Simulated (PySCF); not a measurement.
# Removing the step error of a finite difference

System: H3AlAsFO, singlet, at the geometry of the source list. Level: B3LYP/6-31G, polarisability (PySCF). Sums are taken with unrounded values, so a last digit can differ.

Second differences of the energy in a field along z gave a polarisability along z of 40.785 bohr³ at step 0.005 and 40.888 bohr³ at step 0.02 (atomic units).

Task: Extrapolate to zero step.

Result: The leading error of a symmetric difference goes as h², so A(h) = A0 + c h². Then c = (40.888 - (40.785))/(0.02² - 0.005²) = 272 (atomic units) and A0 = 40.785 - c × 0.005² = 40.779 bohr³. The analytic value from the same program and level is 40.779 bohr³: the smaller step missed it by 0.007, the extrapolation by 0.000.
